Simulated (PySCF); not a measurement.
Ligands exchanged one at a time, C SiH3-C2H5. Gas-phase values, no solvent. One relaxed conformer stands for each flexible species; it need not be the lowest. Strings in code marks are SMILES.

Level of theory: PySCF with PBE-D3(BJ)/def2-TZVP // PBE0-D3(BJ)/def2-SVP. All candidates: neutral, multiplicity 1. Delta-SCF ions had no search for a lower state. Excitations are Tamm–Dancoff values on a coarser integration grid. The basis has no diffuse functions, so Rydberg states are missing or too high.

| Quantity | Result |
|---|---|
| HOMO | -6.96 eV |
| vertical ionisation energy (Delta-SCF) | 9.38 eV |
| T1 excitation (TDA) | 7.01 eV |

**Question.** Identify which member has these values.
A. `CCC([SiH3])(CC)CC`
B. `CCC([SiH3])([SiH3])CC` (C–C–C–Si torsion 56°, Si–C–C–C torsion 58°)
C. `CCC(CC)(CC)CC`

**Answer.** C, `CCC(CC)(CC)CC`. The others give `CCC([SiH3])(CC)CC`: -6.56 eV, 9.15 eV, 6.56 eV; `CCC([SiH3])([SiH3])CC` (C–C–C–Si torsion 56°, Si–C–C–C torsion 58°): -6.57 eV, 9.11 eV, 6.08 eV
